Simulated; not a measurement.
`BOC[SiH2]Cl` + `N[SiH2][SiH3]` → `[SiH3][SiH2]N[SiH2]Cl` + `BOC`  (ligand exchange at the Si–C bond)

Program: an electronic-structure code. Geometries: PBE0-D4/def2-TZVP. ΔE: electronic, gas phase. CCSD(T)/CBS adds triple-zeta CCSD(T) − MP2 to the extrapolated MP2 energy (def2 sets, frozen cores). This one scheme is used for every species. DFT in def2-TZVPP. B3LYP here is the variant with VWN-RPA as its local correlation; programs differ in this. Each species was taken in one conformer, which may not be the lowest.

Is it downhill or uphill in electronic energy at CCSD(T)/CBS, and by how much? (Best estimate.)

The program gave: Downhill: ΔE = -88.7 kJ/mol.

What do these levels give: B3LYP-D4, PBE, SCS-MP2/def2-TZVPP, HF/def2-QZVPP, MP2/def2-QZVPP, SCS-MP2/def2-QZVPP? (Estimate.)

Computed: B3LYP-D4 -88.7, PBE -76.0, SCS-MP2/def2-TZVPP -91.1, HF/def2-QZVPP -90.5, MP2/def2-QZVPP -92.2, SCS-MP2/def2-QZVPP -91.2 kJ/mol.

Largest T1 diagnostic among the species: 0.014.

The D4 term adds −8.2 kJ/mol with B3LYP and −4.7 kJ/mol with PBE0; it sums over pairs of atoms, weighted by their polarisabilities, and B3LYP, whose exchange is more repulsive, gets the larger term. From PBE to PBE0 (25 % exact exchange), in def2-TZVPP and without D4, ΔE moves by −4.4 kJ/mol.

Wall-clock times of runs on species here (8 to 13 atoms): PBE0-D4/def2-TZVPP single point (4 runs), 1 to 8 s each on 2 to 4 threads; PBE0-D4/def2-TZVP vibrational analysis (2 runs), 28 s to 6.3 min each on 4 threads. They ran on Arm Neoverse V1 or Arm Neoverse V2 (where recorded). Some hosts were shared, so the times are rough. The program was a development build.
